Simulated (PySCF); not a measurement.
Cl₃Si, charge +1, singlet, at a GFN2-xTB geometry (a state made from the parent by changing its charge). Base run: PBE/cc-pVDZ in PySCF.

Input for PySCF:
```python
from pyscf import gto, scf, dft, solvent

mol = gto.Mole()
mol.atom = '''
    Cl    1.89670480   -0.40250822   -0.03717697
    Si    0.00022009   -0.00027818    0.01617292
    Cl   -1.29749521   -1.44126899   -0.01157454
    Cl   -0.59939084    1.84400630    0.03543263
'''
mol.basis = 'cc-pvdz'
mol.charge = 1
mol.verbose = 4
mol.build()

mf = dft.RKS(mol)
mf.xc = 'pbe'
mf.kernel()
mf.analyze()
```

Each row names what was changed in the base input (with any setting that the change needs).

```
change                                                     ΔE vs base (kcal/mol)  HOMO-LUMO gap (eV)
---------------------------------------------------------  ---------------------  ------------------
base                                                                       0.000                4.89
model = IEF-PCM; solvent = chloroform; lebedev_order = 41                 -43.77                4.96
model = IEF-PCM; solvent = chloroform                                     -43.84                4.96
model = C-PCM; solvent = chloroform                                       -43.91                4.97
model = SS(V)PE; solvent = chloroform                                     -42.67                4.96
model = IEF-PCM; solvent = chloroform; vdw_scale = 1.4                    -38.03                4.93
model = IEF-PCM; solvent = chloroform; lebedev_order = 11                 -44.05                4.96
model = IEF-PCM; solvent = acetonitrile                                   -54.22                4.99
model = IEF-PCM; solvent = methanol                                       -54.07                4.99
model = IEF-PCM; solvent = chloroform; vdw_scale = 1.0                    -54.76                5.03
model = IEF-PCM; solvent = chloroform; vdw_scale = 1.1                    -48.16                4.99
model = IEF-PCM; solvent = n-hexane                                       -25.99                4.93
```

The base is the gas phase, so ΔE is the electrostatic part of solvation at a fixed geometry, without cavity and dispersion terms.
